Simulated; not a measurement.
Ideal-gas functions of C$_{4}$GeN$_{4}$ (`N#[C][Ge]([C]#N)([C]#N)[C]#N`) at 500 K and 1 bar, from a frequency run at PBE0-D4/def2-TZVP.

Molar mass 176.68 g/mol, point group Td (symmetry number 12), electronic degeneracy 1, moments of inertia 461.555, 461.632, 461.667 u Å². Harmonic wavenumbers (cm⁻¹, unscaled): 78, 78, 95, 95, 95, 250, 250, 250, 377, 377, 379, 379, 379, 469, 537, 537, 537, 2350, 2350, 2350, 2355.

Use S(trans) = R[1.5 ln M + 2.5 ln T − 1.1517]; rotational temperatures θ = 24.2544 K / I; S(rot) = R[ln(√π/σ · √(T³/θAθBθC)) + 1.5]; for each mode x = 1.438777 ν̃/T, S = R[x/(eˣ − 1) − ln(1 − e⁻ˣ)] and H = RT x/(eˣ − 1); 1 cm⁻¹ = 0.0119627 kJ/mol; R = 8.31446 J/(mol·K).

Problem. By hand: the entropy, in J/(mol·K).

Solution. Translation 184.1. Rotation: θ = 0.0525, 0.0525, 0.0525 K, giving 110.8. Vibration, mode by mode: 20.75, 20.75, 19.12, 19.12, 19.12, 11.23, 11.23, 11.23, 8.03, 8.03, 7.99, 7.99, 7.99, 6.43, 5.48, 5.48, 5.48, 0.07, 0.07, 0.07, 0.07, in all 195.8. Electronic 0.0. Sum 490.7 J/(mol·K).

Problem. By hand: H − E and G − E in kJ/mol, counted from the electronic energy.

Solution. Zero-point energy ½ × 14567 × 0.0119627 = 87.1; thermal vibration 45.6; translation, rotation and pV give 4 RT = 16.6. H − E = 149.3 kJ/mol, and G − E = 149.3 − 500 × 490.7/1000 = -96.0 kJ/mol.

Vibration gives 40 % of the entropy, 98.9 J/(mol·K) of it from the modes under 150 cm⁻¹: soft modes count most, and the harmonic formula is weakest for them.

Wall-clock times of runs on this molecule (9 atoms): PBE0-D4/def2-TZVP relaxation, 12 s; PBE0-D4/def2-TZVP vibrational analysis, 93 s. They ran on one NVIDIA H100 GPU, with 2 threads of AMD EPYC 7R13. The hosts and some GPUs were shared, so the times are rough. The program was a development build.
